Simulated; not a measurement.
(MeBe-mu-F)2 (C2H6Be2F2), relaxed as a singlet with RKS r2SCAN-D4/def2-SVP, starting from the GFN2-xTB geometry. Force threshold 0.02 eV/Å.

Start:

Cartesian coordinates in Å:
```
Be -0.893 0.570 -0.267
C -2.294 1.515 -0.689
F -0.189 -0.678 -0.865
Be 0.874 -0.600 0.263
C 2.291 -1.519 0.690
F 0.171 0.648 0.861
H -2.968 1.038 -1.397
H -2.049 2.472 -1.150
H -2.922 1.786 0.158
H 3.221 -1.061 0.352
H 2.434 -1.645 1.762
H 2.323 -2.526 0.281
```

**Question.** Estimate the energy that the relaxation releases and the steps that it takes.

**Answer.** 17.8 kJ/mol, in 5 steps; 12 s on 4 threads of Arm Neoverse V1 on a shared host. No frequencies were taken in this run, so the end may be a saddle point.

**Question.** Does the start keep its bonding?

**Answer.** By distances, no bond broke or formed. The bond that changes most is Be4–C5, from 1.74 to 1.68 Å (atoms count from 1).

**Question.** Predict the relaxed structure.

**Answer.** 
Cartesian coordinates in Å:
```
Be -0.9363 0.5933 -0.2779
C -2.2832 1.5087 -0.6883
F -0.1943 -0.6901 -0.8674
Be 0.9114 -0.6293 0.2814
C 2.2821 -1.5111 0.6868
F 0.1670 0.6518 0.8740
H -2.9475 1.0016 -1.4091
H -1.9990 2.4723 -1.1511
H -2.8982 1.7709 0.1913
H 3.2059 -1.0191 0.3287
H 2.4063 -1.6230 1.7786
H 2.2857 -2.5260 0.2530
```
Bond lengths (bridged metal pairs left out): 4 × Be–F 1.60 Å; 2 × Be–C 1.68 Å; 6 × C–H 1.10 to 1.11 Å.
